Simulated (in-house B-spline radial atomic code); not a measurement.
Ac²⁺. Computed with a B-spline radial atomic code. Model: all-electron spherical atom, spin shells full or empty, radial basis limit, no spin-orbit coupling, Breit or QED, empty-state partial waves extrapolated as (l+1/2)^-4, RPA, G0W0 and static COHSEX of the highest shell as one setting changes (uncorrelated shells keep exact exchange).

In a row where one electron alone is correlated, RPA and GW hold only self-correlation.

Without the two-electron picture change, core correlation of heavy ions comes too large.

Given: element Ac; charge 2; filled core Rn; hamiltonian one-electron scalar X2C; mean-field start PBE; highest l of empty states 9; nuclear rms radius 5.6697 fm; highest mean-field shell 7s up.

Shell: 7s 1 0 (electrons up and down).

| lowest nl shells left uncorrelated | RPA correlation energy (hartree) | G0W0 level (eV) | G0W0 minus most complete (meV) | COHSEX level (eV) |
| --- | --- | --- | --- | --- |
| 0 | -7.8891 | -18.007 | 0 | -20.184 |
| 1 | -7.6147 | -18.007 | 0 | -20.184 |
| 2 | -7.3919 | -18.007 | -0.2 | -20.184 |
| 3 | ? | ? | ? | ? |
| 4 | -6.5462 | -18.008 | -1.1 | -20.187 |
| 5 | -5.9112 | -18.007 | -0.7 | -20.186 |
| 6 | -4.8442 | -18.005 | 2 | -20.181 |
| 7 | -4.6563 | -18.01 | -3.3 | -20.194 |
| 8 | -4.0877 | -18.01 | -3.1 | -20.195 |
| 9 | ? | ? | ? | ? |
| 10 | -1.6859 | -17.974 | 32.5 | -20.136 |
| 11 | -1.5519 | -17.98 | 26.6 | -20.15 |
| 12 | -1.1378 | -17.964 | 42.2 | -20.126 |
| 13 | -0.37911 | -17.826 | 180.4 | -19.929 |
| 14 | -0.28062 | -17.805 | 201.2 | -19.912 |
| 15 | -0.027924 | -17.232 | 774.5 | -19.139 |

Problem. What follows for lowest nl shells left uncorrelated = 3?

Solution. RPA correlation energy -6.75 hartree; G0W0 level -18.007 eV; G0W0 minus most complete 0.1 meV; COHSEX level -20.184 eV.

Problem. What follows for lowest nl shells left uncorrelated = 9?

Solution. RPA correlation energy -3.1042 hartree; G0W0 level -18.002 eV; G0W0 minus most complete 4.6 meV; COHSEX level -20.182 eV.

Time and hardware: 16 timed runs behind this needed 2.5 to 19 s of wall time each (median 12 s), on one thread of Intel Xeon Platinum 8259CL (Skylake/Cascade Lake). The hosts were shared, so the times are rough.
